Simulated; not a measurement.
Exchange energies: the exact (Fock) value of the Kohn-Sham orbitals and density-functional approximations, as 100 (|E| - |E exact|)/|E exact|, negative where the magnitude is too small. Species: Hg+ [Xe] 4f14 5d10 6s1; Cs [Xe] 6s1; Cn [Rn] 5f14 6d10 7s2; Rf2+ [Rn] 5f14 7s2; Si4+ [Ne]. All-electron calculation, non-relativistic Kohn-Sham, LDA (Slater exchange, Perdew-Wang correlation), spin-polarised, spherical densities, point nucleus. Program: a radial shooting solver on a logarithmic mesh with Libxc functionals. Every spin shell is full or empty, so the densities are truly spherical. Functionals are evaluated on that one density, not self-consistently.

functional            Hg+        Cs        Cn      Rf2+      Si4+
exact (hartree)  -344.827  -183.954  -595.151  -527.341  -19.1312
LDA                 -3.78     -4.68     -3.28     -3.34     -8.56
PW86                -0.37     -0.24     -0.52     -0.44     +0.41
WC                  -0.60     -0.83     -0.56     -0.53     -1.81
AM05                -3.58     -4.38     -3.14     -3.19     -7.34
SOGGA               -1.78     -2.21     -1.59     -1.59     -3.82
B86b                +0.02     -0.02     -0.05     +0.01     -0.03
EV93                -0.49     -0.38     -0.61     -0.54     +1.43
APBE                +0.27     +0.29     +0.16     +0.22     +0.48
TPSS                -0.41     -0.33     -0.52     -0.46     +0.23
revTPSS             -0.88     -0.94     -0.89     -0.86     -0.40
MS2                 -0.65     -0.62     -0.70     -0.66     +0.12
TASK                -1.80     -2.21     -1.61     -1.63     -2.45

Timing: 5 timed runs behind this took 0.15 to 0.51 s of wall time each (median 0.42 s), on one thread (processor not recorded).
